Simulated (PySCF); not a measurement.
[PySCF: σ from GIAO-PBE0/pcSseg-1; GFN2-xTB structure; a single conformation; in vacuum; equivalent nuclei averaged; relativity neglected]

Chemical shifts δ = σref − σ; $^{1}$H and $^{13}$C against TMS, all at this level. Shifts are as computed. Against solution values, carbons near 30 ppm lie about +3 ppm off and those near 130 ppm about +5 ppm. Of 1211 compounds with measured shifts, 218 miss one by over three times the rms of a fit or turn the order of signals round; such compounds aren't used in these exercises. OH and NH positions are gas-phase values without hydrogen bonding to other molecules.

Q: Order these molecules by the shift of their most deshielded carbon, lowest δ first.
A. [H]/N=C\[C@]12CC[C@H](C1)C2
B. C=C/C=N/C(C)=C\C
C. O=C(F)c1ccccc1C(=O)F

A: B (150.6 ppm, C=N carbon), C (166.9 ppm, carbonyl carbon), A (180.1 ppm, C=N carbon).

Q: Order these molecules by the shift of their most shielded carbon, lowest δ first.
A. O=C(F)c1ccccc1C(=O)F
B. C=C/C=N/C(C)=C\C
C. [H]/N=C\[C@]12CC[C@H](C1)C2

A: B (16.5 ppm, allylic methyl carbon), C (31.4 ppm, sp3 CH2 in a ring), A (134.8 ppm, substituted aromatic carbon).

Q: How many $^{13}$C and $^{1}$H signals does each give (equivalence by symmetry and fast rotation, but not about amide C–N or C=N bonds)? `O=C(F)c1ccccc1C(=O)F`, `C=C[C@@H]1CC=NCC1`, `C=C/C=N/C(C)=C\C`, `[H]/N=C\[C@]12CC[C@H](C1)C2`

A: O=C(F)c1ccccc1C(=O)F: 4 C, 2 H; C=C[C@@H]1CC=NCC1: 7 C, 11 H; C=C/C=N/C(C)=C\C: 7 C, 7 H; [H]/N=C\[C@]12CC[C@H](C1)C2: 6 C, 7 H.

Run times: 4 timed runs behind this (PBE0/pcSseg-1 NMR shielding; inputs of 16 to 19 atoms) took 26 to 80 s of wall time each, on one thread of various Arm Neoverse and Intel Xeon processors (where recorded). Some hosts were shared, so the times are rough.
